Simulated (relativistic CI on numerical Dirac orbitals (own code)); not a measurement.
# One change at a time: Ts⁹⁵⁺

Base calculation: Dirac-Coulomb-Breit CI, orbitals from a KLI potential per configuration, QED by a radiative potential, unscaled Slater integrals.

Configurations in the expansion (outside the closed core [Ne]): 3s²3p⁶3d⁴, 3s²3p⁵3d⁵, 3s²3p⁴3d⁶, 3s3p⁶3d⁵, 3p⁶3d⁶, 3s²3p⁶3d³4s, 3s3p⁵3d⁶, 3s²3p⁶3d³4p, 3s²3p⁶3d³4d, 3s²3p⁵3d⁴4s, 3s²3p⁶3d³4f, 3s²3p⁶3d²4s², 3s²3p⁶3d²4s4p, 3s²3p⁶3d²4s4d, 3s²3p⁵3d³4s², 3s²3p⁶3d³5s. Levels of other configurations are missing.

The lowest level and the first level of each name with at least 55 % of one term (blank where a level has no safe partner in the second run):

```json
{"Level": "3s²3p⁶3d⁴ ³P0", "Base (eV)": "0.00", "Shift (eV)": "0.00"}
{"Level": "3s²3p⁶3d⁴ ⁵D2", "Base (eV)": "1212.51", "Shift (eV)": "-2.09"}
{"Level": "3s²3p⁶3d⁴ ⁵D0", "Base (eV)": "1215.63", "Shift (eV)": "-2.09"}
{"Level": "3s²3p⁶3d⁴ ³H5", "Base (eV)": "1222.26", "Shift (eV)": "-2.09"}
{"Level": "3s²3p⁶3d⁴ ¹I6", "Base (eV)": "1223.86", "Shift (eV)": "-2.09"}
{"Level": "3s²3p⁶3d⁴ ³F4", "Base (eV)": "1279.62", "Shift (eV)": "-2.08"}
{"Level": "3s²3p⁶3d⁴ ¹S0", "Base (eV)": "1344.76", "Shift (eV)": "-2.06"}
{"Level": "3s²3p⁶3d⁴ ³H6", "Base (eV)": "1840.46", "Shift (eV)": "-3.13"}
{"Level": "3s²3p⁶3d⁴ ³G5", "Base (eV)": "1842.89", "Shift (eV)": "-3.13"}
{"Level": "3s²3p⁵3d⁵ ³P°0", "Base (eV)": "1852.06", "Shift (eV)": "+5.45"}
```

At this charge energies of transitions that change n are usually good to better than 1 %, and those within a shell (Δn = 0) to a few per cent.

(1) One thing was changed in a second run, which moved the levels as shown. Which?
A. configuration mixing switched off
B. Breit term removed
C. QED terms removed
D. one mean potential for all configurations

## Answers

(1) C. QED terms removed. QED shifts follow the density of s (and p1/2) electrons at the nucleus, so configurations move by their count of such electrons; where none moves, the smaller shifts of p3/2 electrons and of j = l + 1/2 against j = l − 1/2 set the pattern.

LS names give the leading component of a level, which can be under half, so a name can repeat, a term be missing and a line seem to break the LS rules.

Cost: of two timed runs behind this, the shorter took 1.5 s of wall time and the longer 2.3 s, on one thread (processor not recorded).
